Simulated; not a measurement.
Results of a calculation; reference values are marked as such.
At19+, 66 electrons, occupied as [Kr] 4d10 4f14 5s2 5p4.

Code: a radial shooting solver on a logarithmic mesh with Libxc functionals. Model: non-relativistic Kohn-Sham, LB94 model potential, spin-polarised, spherical densities, point nucleus; open shells are filled with parallel spins first (spin-orbit coupling, left out, can overturn this in heavy ions); relativity is left out, which matters for an element this heavy.

Energy parts (eV):
part                   energy
kinetic             576161.95
electron-nucleus  -1340540.07
Hartree             199099.87
(The LB94 potential has no energy functional, so no total or exchange-correlation energy is given.)

Orbitals (lengths in bohr, moments of r in powers of bohr; <r^-3> diverges for s and p1/2):
orbital  occ.  eigenvalue (eV)  <r^-3>      <r>      <r^2>  <1/r>
1s up       1        -85812.66       -  0.01779  0.0004226  84.48
1s down     1        -85812.64       -  0.01779  0.0004226  84.48
2s up       1        -14970.99       -  0.07465   0.006526  19.96
2s down     1        -14970.76       -  0.07465   0.006526  19.96
2p up       3        -14463.16   22060  0.06299   0.004800  20.02
2p down     3        -14462.75   22060  0.06299   0.004800  20.02
3s up       1        -3964.398       -   0.1870    0.03979  7.801
3s down     1        -3964.122       -   0.1870    0.03979  7.800
3p up       3        -3718.505    4902   0.1776    0.03644  7.767
3p down     3        -3718.192    4902   0.1777    0.03644  7.766
3d up       5        -3258.338   884.6   0.1544    0.02779  7.712
3d down     5        -3258.085   884.6   0.1544    0.02779  7.712
4s up       1        -1239.729       -   0.4051     0.1844  3.468
4s down     1        -1239.543       -   0.4053     0.1846  3.465
4p up       3        -1129.534    1209   0.4060     0.1865  3.392
4p down     3        -1129.386    1207   0.4063     0.1868  3.389
4d up       5        -925.1794   198.3   0.4056     0.1888  3.238
4d down     5        -925.1200   198.0   0.4059     0.1891  3.236
4f up       7        -645.6596   48.53   0.3994     0.1869  2.983
4f down     7        -645.6424   48.45   0.3997     0.1871  2.981
5s up       1        -536.2969       -   0.8083     0.7263  1.680
5s down     1        -535.6555       -   0.8055     0.7216  1.689
5p up       3        -492.8076   328.2   0.8355     0.7780  1.613
5p down     1        -491.9633   333.3   0.8324     0.7727  1.623

The highest occupied level is 5p down at -491.96 eV. The density falls to 0.001 e/bohr^3 at r = 1.81 bohr. Spin moment in Bohr magnetons: 2. The electron density at the nucleus is 4.422e+05 e/bohr^3. For comparison, the ionisation energy in NIST's Atomic Spectra Database is 510 eV (theoretical). In exact Kohn-Sham theory the highest level is minus the ionisation energy, but local and semilocal functionals leave it too shallow, through self-interaction and a potential that decays too fast; potentials with the right tail come closer. The spin density at the nucleus is -2.349 e/bohr^3 (1s -0.949, 2s 0.951, 3s 0.679, 4s 1.915, 5s -4.945).

Timing: the run behind this needed 0.34 s (wall time) on one thread (processor not recorded).
